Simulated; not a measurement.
The numbers below are computed, except where a source is named.
Exchange energies: the exact (Fock) value of the Kohn-Sham orbitals and density-functional approximations, as 100 (|E| - |E exact|)/|E exact|, negative where the magnitude is too small. Species: Yb+ [Xe] 4f14 6s1; Tl3+ [Xe] 4f14 5d10; Cn [Rn] 5f14 6d10 7s2; Mc [Rn] 5f14 6d10 7s2 7p3. Level of theory: non-relativistic Kohn-Sham, exchange-only PBE, spin-polarised, spherical densities, point nucleus (a radial shooting solver on a logarithmic mesh with Libxc functionals). Every spin shell is full or empty, so the densities are truly spherical. Functionals are evaluated on that one density, not self-consistently.

| functional | Yb+ | Tl3+ | Cn | Mc |
|---|---|---|---|---|
| exact (hartree) | -275.641 | -351.435 | -595.188 | -620.386 |
| LDA | -3.79 | -3.80 | -3.28 | -3.26 |
| PBE | -0.08 | -0.36 | -0.35 | -0.36 |
| PBEsol | -1.64 | -1.80 | -1.59 | -1.58 |
| revPBE | +0.02 | -0.27 | -0.29 | -0.30 |
| OPTX | +2.00 | +1.91 | +2.25 | +2.27 |
| AM05 | -3.57 | -3.60 | -3.14 | -3.12 |
| SOGGA | -1.64 | -1.81 | -1.60 | -1.59 |
| G96 | +0.73 | +0.45 | +0.45 | +0.44 |
| EV93 | -0.19 | -0.52 | -0.61 | -0.63 |
| APBE | +0.55 | +0.23 | +0.15 | +0.14 |
| SCAN | +0.29 | +0.04 | -0.06 | -0.08 |
| MS2 | -0.40 | -0.68 | -0.71 | -0.72 |
| TASK | -1.78 | -1.80 | -1.62 | -1.61 |
| MVS | +0.25 | +0.08 | 0.00 | -0.01 |

Run times: 4 timed runs behind this took 0.29 to 0.4 s of wall time each, on one thread (processor not recorded).
